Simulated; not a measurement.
Reactions of `[SiH3]C#[C][GeH3]`.

Isolated molecules relaxed with PBE0-D4/def2-TZVP; ΔE leaves out vibrations. CCSD(T)/CBS adds triple-zeta CCSD(T) − MP2 to the extrapolated MP2 energy (def2 sets, frozen cores). This one scheme is used for every species. Elements past krypton have def2 core potentials. For Br, Ge, Sn, Te outer-core shells are correlated without core-valence functions, which leaves a few kJ/mol of doubt a bond. Scalar relativity is left out up to krypton. One conformer a species, not always the lowest.

| reaction | CCSD(T)/CBS(def2) (kcal/mol) |
| --- | --- |
| `[SiH3]C#[C][GeH3]` → `[SiH3][C]1=[CH][GeH2]1` | 15.6 |
| `[SiH3]C#[C][GeH3]` + `O[SiH](S)Cl` → `[SiH3]O[SiH](S)Cl` + `C#[C][GeH3]` | -15.6 |
| `[SiH3]C#[C][GeH3]` + `OC[TeH]` → `OC[Te][GeH3]` + `C#C[SiH3]` | -11.2 |
| `[SiH3]C#[C][GeH3]` + `[OH][AlH2]` → `[OH][AlH][SiH3]` + `C#[C][GeH3]` | ? |
| `[SiH3]C#[C][GeH3]` + `BC=O` → `O=CB[SiH3]` + `C#[C][GeH3]` | ? |
| `[SiH3]C#[C][GeH3]` + `O[SiH](Cl)Cl` → `Cl[SiH](Cl)[O][GeH3]` + `C#C[SiH3]` | -5.7 |
| `[SiH3]C#[C][GeH3]` + `O[Si]Br` → `[SiH3]O[Si]Br` + `C#[C][GeH3]` | -14.7 |
| `[SiH3]C#[C][GeH3]` + `O[SiH](O)F` → `O[SiH](F)[O][GeH3]` + `C#C[SiH3]` | ? |
| `[SiH3]C#[C][GeH3]` + `C=C(N)O` → `C=C(N)[O][GeH3]` + `C#C[SiH3]` | -0.9 |
| `[SiH3]C#[C][GeH3]` + `[OH][Sn][F]` → `[F][Sn][O][SiH3]` + `C#[C][GeH3]` | -17.9 |

Fill in the missing values. (Estimate.)

Computed: `[SiH3]C#[C][GeH3]` + `[OH][AlH2]` → `[OH][AlH][SiH3]` + `C#[C][GeH3]`: +7.4 kcal/mol; `[SiH3]C#[C][GeH3]` + `BC=O` → `O=CB[SiH3]` + `C#[C][GeH3]`: +11.2 kcal/mol; `[SiH3]C#[C][GeH3]` + `O[SiH](O)F` → `O[SiH](F)[O][GeH3]` + `C#C[SiH3]`: -4.8 kcal/mol.

Largest T1 diagnostic: 0.021, for `BC=O`.

Wall times of runs on species here (4 to 12 atoms): PBE0-D4/def2-TZVP relaxation (22 runs), 2.9 s to 4.2 min each; PBE0-D4/def2-TZVP vibrational analysis (16 runs), 15 s to 2.8 min each. They ran on 2 to 4 threads of various AMD EPYC, Arm Neoverse and Intel Xeon processors (where recorded). Some hosts were shared, so the times are rough. The program was a development build.
